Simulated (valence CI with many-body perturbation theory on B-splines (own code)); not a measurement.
E1 line list for Bk65+

Level of theory: valence CI with perturbative core correlation (CI+MBPT): four valence electrons over a frozen Dirac-Fock core [Ar] 3d10, radial functions for each j: 11 s, 11 p, 10 d, 8 f, 5 g, 2 h, with the one-electron correlation potential Σ1 (screened to all orders), the two-electron term Σ2, the three-electron term Σ3, Breit, model QED; selected single and double excitations, second order for the rest, scaled by the run's own slope (own B-spline code, finite nucleus).

No measured spectrum was set against this ion. As an estimate, large intervals hold to a few tenths of a per cent, small ones and those within an open d or f shell to about a per cent. Among the levels kept, up to 570 cm⁻¹ of a level comes from second order outside the variational space, and about a tenth of that is noise between levels of different J, which matters for small intervals.

Lines 51 to 100 of 579 in falling wavelength, among levels below 1688.8 eV, chosen from the strongest by gf and those to the six lowest levels. Wavelengths and rates use the calculated energies. Electric multipoles are in the length gauge, E1 and E2 with the static RPA response of the core. Weak lines are less certain than strong ones. Lines between different terms over intervals too small for the method are left out, as are lines whose strength nearly cancels. The highest levels of a list are the least certain.

Levels are named by their leading jj configuration (3d3/2^4 stands for four electrons in 3d with j = 3/2), which in mixed levels can hold well under half, so a name can repeat and another be missing. Letters in brackets count levels of one name in rising energy.

| λ vac (Å) | Upper | Lower | A (s⁻¹) | S (a.u.) |
| --- | --- | --- | --- | --- |
| 71.86 | (4s 4p1/2 4p3/2 4f7/2) J=3 [c] | (4s^2 4p3/2 4f7/2) J=4 | 5.45e+10 | 6.99e-02 |
| 71.76 | (4p1/2^2 4d3/2^2) J=2 | (4s 4p1/2 4d3/2^2) J=3 | 9.57e+10 | 8.72e-02 |
| 71.51 | (4s 4p1/2 4p3/2 4f7/2) J=4 [c] | (4s^2 4p3/2 4f7/2) J=3 | 2.45e+10 | 3.98e-02 |
| 71.26 | (4s 4p1/2 4p3/2 4d5/2) J=4 [b] | (4s^2 4p3/2 4d5/2) J=4 | 2.44e+10 | 3.92e-02 |
| 71.20 | (4s 4p1/2 4p3/2 4f7/2) J=5 [c] | (4s^2 4p3/2 4f7/2) J=5 | 4.48e+10 | 8.77e-02 |
| 70.95 | (4s 4p1/2 4p3/2 4d5/2) J=2 [d] | (4s^2 4p3/2 4d5/2) J=3 | 5.76e+10 | 5.07e-02 |
| 70.58 | (4p1/2^2 4p3/2 4d5/2) J=3 | (4s 4p1/2 4p3/2 4d5/2) J=4 [c] | 5.14e+10 | 6.25e-02 |
| 70.58 | (4s 4p1/2 4p3/2 4f7/2) J=4 [d] | (4s^2 4p3/2 4f7/2) J=5 | 5.69e+10 | 8.88e-02 |
| 70.43 | (4p1/2^2 4p3/2 4d5/2) J=2 | (4s 4p1/2 4p3/2 4d5/2) J=3 [b] | 4.39e+10 | 3.79e-02 |
| 70.26 | (4s 4p1/2 4p3/2 4f5/2) J=3 [d] | (4s^2 4p3/2 4f5/2) J=4 | 4.79e+10 | 5.74e-02 |
| 69.83 | (4s 4p1/2^2 4p3/2) J=1 | (4s^2 4p1/2 4p3/2) J=2 | 9.22e+10 | 4.65e-02 |
| 69.11 | (4p1/2 4p3/2^3) J=1 | (4s 4p3/2^3) J=2 | 9.00e+10 | 4.40e-02 |
| 68.99 | (4s 4p1/2 4p3/2^2) J=2 [b] | (4s^2 4p3/2^2) J=2 | 5.38e+10 | 4.36e-02 |
| 68.76 | (4p1/2 4p3/2^3) J=2 | (4s 4p3/2^3) J=2 | 5.19e+10 | 4.16e-02 |
| 68.66 | (4s 4p1/2 4p3/2 4d5/2) J=3 [c] | (4s^2 4p3/2 4d5/2) J=4 | 5.77e+10 | 6.45e-02 |
| 67.99 | (4p1/2^2 4p3/2 4d5/2) J=2 | (4s 4p1/2 4p3/2 4d5/2) J=3 [a] | 4.12e+10 | 3.20e-02 |
| 67.81 | (4p1/2^2 4p3/2^2) J=2 | (4s 4p1/2 4p3/2^2) J=3 | 1.11e+11 | 8.58e-02 |
| 67.69 | (4s 4p1/2 4p3/2 4d5/2) J=4 [c] | (4s^2 4p3/2 4d5/2) J=4 | 2.60e+10 | 3.58e-02 |
| 67.55 | (4p1/2^2 4p3/2 4d5/2) J=4 | (4s 4p1/2 4p3/2 4d5/2) J=5 | 1.11e+11 | 1.52e-01 |
| 67.52 | (4s 4p1/2^2 4p3/2) J=1 | (4s^2 4p1/2 4p3/2) J=1 | 2.70e+10 | 1.23e-02 |
| 67.40 | (4s 4p1/2 4p3/2 4d3/2) J=2 [d] | (4s^2 4p3/2 4d3/2) J=3 | 6.63e+10 | 5.01e-02 |
| 67.08 | (4p1/2^2 4p3/2 4d5/2) J=3 | (4s 4p1/2 4p3/2 4d5/2) J=4 [b] | 5.15e+10 | 5.37e-02 |
| 66.98 | (4s^2 4p3/2^2) J=2 | (4s^2 4p1/2 4d3/2) J=2 | 1.44e+08 | 1.07e-04 |
| 66.71 | (4p1/2^2 4p3/2 4d3/2) J=3 | (4s 4p1/2 4p3/2 4d3/2) J=4 | 1.27e+11 | 1.30e-01 |
| 66.47 | (4p1/2^2 4d3/2^2) J=2 | (4s 4p1/2 4d3/2^2) J=2 [a] | 4.23e+10 | 3.07e-02 |
| 65.98 | (4p1/2^2 4p3/2 4d3/2) J=2 | (4s 4p1/2 4p3/2 4d3/2) J=3 [a] | 8.63e+10 | 6.12e-02 |
| 62.35 | (4p1/2^2 4p3/2 4d5/2) J=4 | (4s 4p1/2 4p3/2 4d5/2) J=4 [a] | 4.38e+10 | 4.72e-02 |
| 61.64 | (4p1/2^2 4p3/2 4d3/2) J=1 | (4s 4p1/2 4p3/2 4d3/2) J=2 [a] | 7.93e+10 | 2.75e-02 |
| 57.00 | (4s 4p1/2^2 4d3/2) J=1 | (4s 4p1/2^2 4p3/2) J=1 | 5.16e+10 | 1.41e-02 |
| 55.47 | (4s 4p1/2^2 4d3/2) J=2 | (4s 4p1/2^2 4p3/2) J=1 | 8.60e+09 | 3.62e-03 |
| 53.79 | (4s^2 4p1/2 4d3/2) J=2 | (4s^2 4p1/2 4p3/2) J=2 | 4.44e+10 | 1.70e-02 |
| 53.50 | (4s 4p1/2 4d3/2 4d5/2) J=4 [b] | (4s 4p1/2 4p3/2 4d5/2) J=4 [b] | 4.55e+10 | 3.10e-02 |
| 52.40 | (4s^2 4p1/2 4d3/2) J=2 | (4s^2 4p1/2 4p3/2) J=1 | 3.04e+09 | 1.08e-03 |
| 52.08 | (4s^2 4p3/2^2) J=2 | (4s 4p1/2^2 4p3/2) J=1 | 5.23e+08 | 1.82e-04 |
| 51.99 | (4s 4p1/2^2 4d3/2) J=1 | (4s 4p1/2^2 4p3/2) J=2 | 1.53e+10 | 3.19e-03 |
| 50.72 | (4s 4p1/2^2 4d3/2) J=2 | (4s 4p1/2^2 4p3/2) J=2 | 5.77e+10 | 1.86e-02 |
| 50.38 | (4s 4p1/2 4d3/2 4d5/2) J=5 | (4s 4p1/2 4p3/2 4d5/2) J=5 | 6.42e+10 | 4.46e-02 |
| 49.30 | (4s^2 4p3/2^2) J=0 | (4s 4p1/2^2 4p3/2) J=1 | 9.27e+08 | 5.48e-05 |
| 47.97 | (4s 4p1/2^2 4d5/2) J=3 | (4s^2 4p1/2 4d3/2) J=2 | 1.66e+08 | 6.33e-05 |
| 47.87 | (4s^2 4p3/2^2) J=2 | (4s 4p1/2^2 4p3/2) J=2 | 1.09e+09 | 2.96e-04 |
| 46.75 | (4s^2 4p1/2 4d3/2) J=1 | (4s^2 4p1/2 4p3/2) J=1 | 3.36e+10 | 5.08e-03 |
| 45.85 | (4s 4p1/2^2 4d5/2) J=2 | (4s^2 4p1/2 4d3/2) J=2 | 1.88e+09 | 4.46e-04 |
| 45.78 | (4s 4p1/2 4p3/2 4f7/2) J=3 [c] | (4s 4p1/2 4p3/2 4d5/2) J=2 [d] | 9.87e+10 | 3.27e-02 |
| 45.73 | (4s^2 4p3/2 4f7/2) J=3 | (4s^2 4p3/2 4d5/2) J=3 | 7.33e+10 | 2.42e-02 |
| 45.51 | (4s 4p1/2 4p3/2 4f7/2) J=4 [c] | (4s 4p1/2 4p3/2 4d5/2) J=3 [d] | 1.00e+11 | 4.19e-02 |
| 45.41 | (4s^2 4p3/2 4f7/2) J=4 | (4s^2 4p3/2 4d5/2) J=3 | 1.02e+11 | 4.24e-02 |
| 44.71 | (4s^2 4p3/2 4f7/2) J=2 | (4s^2 4p3/2 4d5/2) J=1 | 2.51e+11 | 5.54e-02 |
| 44.44 | (4s 4p1/2 4p3/2 4f7/2) J=2 [b] | (4s 4p1/2 4p3/2 4d5/2) J=1 [b] | 1.71e+11 | 3.71e-02 |
| 44.30 | (4s 4p1/2 4p3/2 4f5/2) J=4 [c] | (4s 4p1/2 4p3/2 4d5/2) J=3 [a] | 6.85e+10 | 2.65e-02 |
| 44.28 | (4s 4p1/2 4p3/2 4f7/2) J=5 [b] | (4s 4p1/2 4p3/2 4d5/2) J=4 [b] | 1.20e+11 | 5.68e-02 |

The calculation behind this took 2.8 min (wall time) on one thread of Arm Neoverse V1. The host was shared with other jobs.
